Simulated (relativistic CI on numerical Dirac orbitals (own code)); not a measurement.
Ds³⁷⁺: q coefficients and field-shift factors

These numbers are calculated, not measured: Dirac-Coulomb-Breit CI, separate exchange-only KLI orbitals for each configuration, derivatives by finite differences, unscaled Slater integrals, QED left out (own radial code, finite nucleus).

CI space (outside the closed core [Kr] 4d10 4f14): 5s2.5p6.5d5, 5s2.5p6.5d4.5f, 5s2.5p4.5d7, 5s2.5p6.5d4.6s, 5s.5p6.5d6, 5s2.5p6.5d3.6s2, 5p6.5d7, 5p6.5d5.6s2. Levels of other configurations are missing.

With x = (α/α₀)² − 1 an excitation energy changes as ω = ω₀ + qx; K = 2q/ω₀ is the relative enhancement. Terms are leading LS components, so labels can repeat. The field-shift factor is F = δν/δ⟨r²⟩ for the transition from the lowest level.

Lowest level 5s2.5p6.5d5 2D_5/2.

| Level | ω₀ (cm⁻¹) | q (cm⁻¹) | K | F (GHz/fm²) |
| --- | --- | --- | --- | --- |
| 5s2.5p6.5d5 6S_5/2 | 246869 | 287200 | 2.33 | 96 |
| 5s2.5p6.5d5 4G_7/2 | 278968 | 284600 | 2.04 | 96.2 |
| 5s2.5p6.5d5 4D_3/2 | 281022 | 286000 | 2.04 | 93.8 |
| 5s2.5p6.5d5 2H_11/2 | 287833 | 283000 | 1.97 | 99.6 |
| 5s2.5p6.5d5 2G_9/2 | 299727 | 285800 | 1.91 | 98.2 |
| 5s2.5p6.5d5 2D_5/2 | 307608 | 287800 | 1.87 | 99.9 |
| 5s2.5p6.5d5 4P_1/2 | 317292 | 294600 | 1.86 | 98.5 |
| 5s2.5p6.5d5 2F_7/2 | 319039 | 286300 | 1.79 | 95.6 |
| 5s2.5p6.5d5 2D_3/2 | 363549 | 294400 | 1.62 | 105 |
| 5s2.5p6.5d5 6S_5/2 | 520341 | 571100 | 2.19 | 187 |
| 5s2.5p6.5d5 4D_7/2 | 546534 | 572700 | 2.1 | 189 |
| 5s2.5p6.5d5 4G_11/2 | 552876 | 570500 | 2.06 | 194 |
| 5s2.5p6.5d5 4G_9/2 | 555575 | 571400 | 2.06 | 191 |

At this charge energies of transitions that change n are usually good to better than 1 %, and those within a shell (Δn = 0) to a few per cent. Terms inside the open d or f shell come out 10 to 20 % too wide with unscaled integrals.
